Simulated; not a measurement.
Values are calculated unless marked as measured or tabulated.
Species: Tm3+. Configuration: [Kr] 4d10 4f12 5s2 5p4 5d2 (not the ground configuration).

Level of theory: scalar-relativistic Kohn-Sham, PBE, spin-unpolarised, spherical densities, point nucleus (a radial shooting solver on a logarithmic mesh with Libxc functionals).

Energy parts (eV):
total: -369080.79
kinetic: 401231.62
electron-nucleus: -904686.44
Hartree: 142095.10
exchange-correlation: -7721.08

Orbitals (lengths in bohr, moments of r in powers of bohr; r(90%) holds 90 % of the orbital's charge):
orbital  occ.  eigenvalue (eV)   <1/r>  r(90%)      <r>
1s          2        -59332.25   79.11  0.0363  0.02001
2s          2        -10043.25   18.43   0.131  0.08487
2p          6        -8871.374   16.97   0.123  0.07541
3s          2        -2288.205   6.802   0.324   0.2209
3p          6        -1933.410   6.342   0.329   0.2203
3d         10        -1495.671   6.009   0.311   0.1999
4s          2        -482.7756   2.874   0.715   0.4976
4p          6        -366.1448   2.627   0.768   0.5280
4d         10        -211.2712   2.323   0.857   0.5701
5s          2         -88.8391   1.111    1.72    1.195
5p          4         -60.5773  0.9415    2.02    1.386
4f         12         -41.5395   1.765    1.25   0.7356
5d          2         -27.8656  0.6488    2.97    1.968

The highest occupied level is 5d at -27.866 eV. Summed over all electrons, <r^2> = 36.38 bohr^2, which gives a Langevin (diamagnetic) susceptibility term of -28.8 x 10^-6 cm^3/mol. The density falls to 0.001 e/bohr^3 at r = 3.53 bohr.

Run on one thread of a shared host, so times are rough (Arm Neoverse N1): 0.21 s of CPU time, 0.21 s wall, 15 iterations on 2501 mesh points.
